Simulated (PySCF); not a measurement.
**NMR parameters of Au(NCMe)Br**

Au(NCMe)Br, C2H3AuBrN, point group C3v.

Geometry:
```csv
atom,x (Å),y (Å),z (Å)
Au1,-0.009,0.016,-2.789
N2,-0.004,0.010,-0.788
C3,0.001,0.001,0.365
C4,0.006,-0.010,1.812
H5,0.269,0.988,2.192
H6,0.743,-0.739,2.178
H7,-0.990,-0.286,2.188
Br8,-0.015,0.020,-5.158
```

GIAO calculations in PySCF on the PBE0-D3(BJ)/def2-SVP structure: isolated species, scalar relativity only through the core potential, equivalent atoms averaged; basis pcSseg-1 (def2-TZVP on Au).

Question: Give the isotropic shieldings (ppm) with KT2, PBE0.

Answer: 
```tsv
atoms	environment	KT2	PBE0
Br8	bromine bonded to Au	2815	2932
N2	nitrogen bonded to C, Au	66.4	47.9
C3	carbon bonded to C, N	88.0	74.1
C4	carbon bonded to C, 3 H	181.4	183.1
H5/H6/H7	hydrogen on a carbon bonded to C	29.01	29.09
HOMO–LUMO gap (eV)	–	3.77	5.70
```

Question: And the chemical shifts, against references computed in the same way?

Answer: 
| atoms | nucleus, reference | KT2 | PBE0 |
| --- | --- | --- | --- |
| Br8 | 79Br, HBr | -238 | -348 |
| N2 | 15N, NH3 | 197.9 | 217.8 |
| C3 | 13C, TMS | 95.2 | 110.3 |
| C4 | 13C, TMS | 1.8 | 1.3 |
| H5/H6/H7 | 1H, TMS | 2.17 | 2.17 |

Question: Which part of the shielding of Br8 depends on the functional?

Answer: Diamagnetic: KT2 3128, PBE0 3124 ppm; paramagnetic: KT2 -313, PBE0 -192 ppm. The diamagnetic part, set mainly by inner electrons, hardly moves; the paramagnetic part goes with low-lying magnetically allowed excitations and carries the spread.

Au is described by an effective core potential, so it has no shielding of its own here; spin–orbit effects on the atoms bonded to it, which can be large, are absent, and the values of these neighbours are rough. Relativistic effects, spin–orbit coupling among them, are left out; they matter for Br and for the light atoms bonded to it. Experimental scales use liquid or dissolved standards, which lie at an offset from isolated NH3 (liquid NH3: subtract about 20 ppm). Unscaled 15N shifts of sp2 nitrogen come out 20 to 40 ppm too high even then.

Wall time of the runs with 8 atoms in the input: PBE0/pcSseg-1 Au:def2-TZVP NMR shielding, 13 s; KT2/pcSseg-1 Au:def2-TZVP NMR shielding, 18 s. They ran on one thread (processor not recorded). This isn't a like-for-like benchmark.
